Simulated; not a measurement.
The gradient vanishes at this geometry of C2H6AlN.

```xyz
10

C     -0.8702    -0.3174     0.7900
C     -0.0566    -0.6426    -0.4174
Al     1.5285     0.5548    -0.4210
N     -1.8771     0.4541     0.8867
H     -0.5224    -0.7722     1.7234
H     -0.6299    -0.4955    -1.3362
H      0.2925    -1.6794    -0.3744
H      2.6325     0.3791     0.6952
H      1.6445     1.6843    -1.5198
H     -2.1417     0.8347    -0.0266
```
Charge 0, spin multiplicity 1.

Is this stationary point a minimum or a saddle point for B3LYP (VWN5)/def2-TZVP, restricted? Give the evidence from the Hessian.

Minimum. Vibrational wavenumbers (cm⁻¹): 41, 100, 201, 432, 472, 561, 598, 758, 794, 825, 970, 1080 (the lowest ones). Another start of this set ends 23.7 kcal/mol lower at this level (C=C[NH][AlH2]; Cs). The multiplicity was held at 1; other spin states were not compared, and one may lie lower.
